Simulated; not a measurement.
A made-up structure of CH$_{2}$B$_{2}$O, singlet:

O1  (0.033, 0.591, -1.366)
B2  (-0.009, -0.233, -0.322)
B3  (-0.061, -1.315, 0.764)
C4  (-0.009, -0.063, 1.292)
H5  (-0.037, -2.464, 0.807)
H6  (0.028, 0.852, 1.860)
(Å)

It is relaxed with PBE-D4/def2-SVP and then PBE0-D4/def2-TZVP. Atoms count as bonded within 1.22 times the sum of their covalent radii (H–H: 0.88 Å). The end point is not checked to be a true minimum.

Question: Does its bonding change? (A judgement: the text doesn't fix the answer.)

Answer: By the calculation: Yes. Formed: none; broken: B2–B3.

Where it ends: The first stage lowers the energy by 1.73 eV in 14 steps. It ends as CH₂B₂O ([BH][CH][B][O]):
```xyz
6
angstrom
O 0.0340 0.8303 -1.5671
B 0.0169 0.3967 -0.4391
B -0.0399 -1.5301 1.1045
C -0.0047 -0.1617 0.9494
H -0.0698 -2.6995 1.2018
H 0.0080 0.5327 1.7858
```

Labels in which every atom is bracketed show which atoms are joined, not bond orders.

For scale, one of the runs: PBE0-D4/def2-TZVP relaxation, 136 basis functions, launched by `dft run in.yaml --threads 2 --pin off --events-out ev --progress --plain --max-ram 4352MiB`. Hardware: 2 CPU threads of an Arm Neoverse V1, shared host. Wall time about 18 s.
